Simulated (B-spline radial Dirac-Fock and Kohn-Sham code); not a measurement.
Es²²⁺: scattering cross sections and density moments

System: einsteinium as Es²²⁺, configuration [Xe] 4f14 5d9.

Method: Dirac-Fock densities. Computed with an atomic code on a B-spline grid.

| Quantity | Value |
| --- | --- |
| Sum of ⟨r⟩ | 23.77 bohr |
| Sum of ⟨r²⟩ | 12.11 bohr² |
| Sum of ⟨1/r⟩ | 883.40 per bohr |
| Langevin diamagnetic susceptibility | -9.59 × 10⁻⁶ cm³/mol |
| Lamb shielding (α²/3)Σ⟨1/r⟩ | 15680 ppm |

Coherent scattering is the Thomson cross section weighted by f₀², without anomalous dispersion; incoherent scattering is Klein-Nishina weighted by S. The Lamb formula is the non-relativistic shielding expression. Electron correlation is left out. A dash stands where the photon energy is too low for the impulse approximation behind that column.

| hν (keV) | coherent (b) | incoherent (b) | incoherent per electron (b) |
| --- | --- | --- | --- |
| 1 | 3915 | – | – |
| 5 | 3325 | 3.070 | 0.0399 |
| 17.4793 | 1396 | 14.08 | 0.183 |
| 20 | 1204 | 15.69 | 0.204 |
| 30 | 723.8 | 20.47 | 0.266 |
| 50 | 356.0 | 25.90 | 0.336 |
| 100 | 118.7 | 29.35 | 0.381 |
| 200 | 36.16 | 27.76 | 0.361 |
